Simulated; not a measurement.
Problem. These are the eigenvalues of the occupied orbitals of an atom or ion with whole-number occupations (hartree). Calculated with a radial shooting solver on a logarithmic mesh with Libxc functionals: scalar-relativistic Kohn-Sham, BLYP, spin-polarised, spherical densities, finite nucleus; Fermi nuclear charge, rms radius of each element as measured or else 0.836 A^(1/3) + 0.57 fm.

1s up: -3523.884
1s down: -3523.791
2s up: -715.7488
2s down: -715.6985
2p up: -625.2498
2p down: -625.1729
3s up: -243.3175
3s down: -243.2377
3p up: -217.3572
3p down: -217.2670
3d up: -192.5644
3d down: -192.4803
4s up: -116.4122
4s down: -116.0201
4p up: -106.6823
4p down: -106.2886

Which element is it, and in what charge state? The configuration may be excited. Open shells, if any, are filled with parallel spins first.

Solution. Z = 84, polonium, charge +50: Po50+ in [Ar] 3d10 4s2 4p4. The list shows which subshells hold electrons but not how many an open one holds; the 1s level, -3523.9 hartree, gives Z - s = 84.0 by -(Z - s)^2/2, which with screening and relativity narrows Z to a few neighbours, and the depths of the outer levels then fix element, charge and occupations together.

Cost: the calculation behind this took 0.18 s of wall time on one thread (processor not recorded).
